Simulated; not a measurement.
Zero-point energy: PBE against PBE0 for 8 period-4 main-group species (kcal/mol; each level at its own relaxed geometries; where no basis is named, def2-TZVP; DFT functionals carry a dispersion term only where D3 is named).

```tsv
species	quantity	PBE
Ga(Me)3 (SMILES [CH3][Ga]([CH3])[CH3]), singlet	harmonic zero-point energy	64.76
GeCl4, singlet	harmonic zero-point energy	3.42
germylsilane, singlet	harmonic zero-point energy	28.83
digermane, singlet	harmonic zero-point energy	27.96
GeF4, singlet	harmonic zero-point energy	5.80
[GeH3O3]+, singlet	harmonic zero-point energy	25.22
[Ge3H7]+, singlet	harmonic zero-point energy	32.37
Cl2Ge, singlet	harmonic zero-point energy	1.29
```

Question: Predict the sign and size of the difference between PBE and PBE0 for these rows.

Answer: Over these rows PBE lies above PBE0 in 0 and below it in 8. Mean signed difference -0.86 kcal/mol (median -0.97), mean absolute 0.86 kcal/mol. Range: -1.89 (Ga(Me)3 (SMILES [CH3][Ga]([CH3])[CH3]), singlet) to -0.07 (Cl2Ge, singlet); the mean absolute value is 3.5 % of the mean PBE0 value.

```json
[
 {"species": "Ga(Me)3 (SMILES [CH3][Ga]([CH3])[CH3]), singlet", "quantity": "harmonic zero-point energy", "PBE": "64.76", "PBE0": "66.65", "PBE − PBE0": "-1.89"},
 {"species": "GeCl4, singlet", "quantity": "harmonic zero-point energy", "PBE": "3.42", "PBE0": "3.63", "PBE − PBE0": "-0.20"},
 {"species": "germylsilane, singlet", "quantity": "harmonic zero-point energy", "PBE": "28.83", "PBE0": "29.78", "PBE − PBE0": "-0.96"},
 {"species": "digermane, singlet", "quantity": "harmonic zero-point energy", "PBE": "27.96", "PBE0": "28.95", "PBE − PBE0": "-0.99"},
 {"species": "GeF4, singlet", "quantity": "harmonic zero-point energy", "PBE": "5.80", "PBE0": "6.18", "PBE − PBE0": "-0.38"},
 {"species": "[GeH3O3]+, singlet", "quantity": "harmonic zero-point energy", "PBE": "25.22", "PBE0": "26.29", "PBE − PBE0": "-1.06"},
 {"species": "[Ge3H7]+, singlet", "quantity": "harmonic zero-point energy", "PBE": "32.37", "PBE0": "33.71", "PBE − PBE0": "-1.33"},
 {"species": "Cl2Ge, singlet", "quantity": "harmonic zero-point energy", "PBE": "1.29", "PBE0": "1.36", "PBE − PBE0": "-0.07"}
]
```

PBE0 is itself an approximate functional, so these are differences between two approximations. How the rows were picked: each rests on the lowest structure that PBE0 found for a species, here main-group singlets alone, and only if it has the bonds drawn (isomer and cluster sets apart). 28 such values of this class stand on points that pass the checks (modes over 15 cm⁻¹, clear bonding, no singlet with degenerate open orbitals and, where defined, T1 under 0.022 for singlets or 0.03 for open shells and <S²> within 0.1 of the pure value); species with a large T1 in CCSD(T) are not taken. For 28 of them PBE reaches like points (same bonds, angles within 12°, torsions within 30°, angle sums at three-coordinate atoms within 8°) that pass too. These 8, one a species, are a random draw from those not tabulated elsewhere. Differences are taken before rounding.
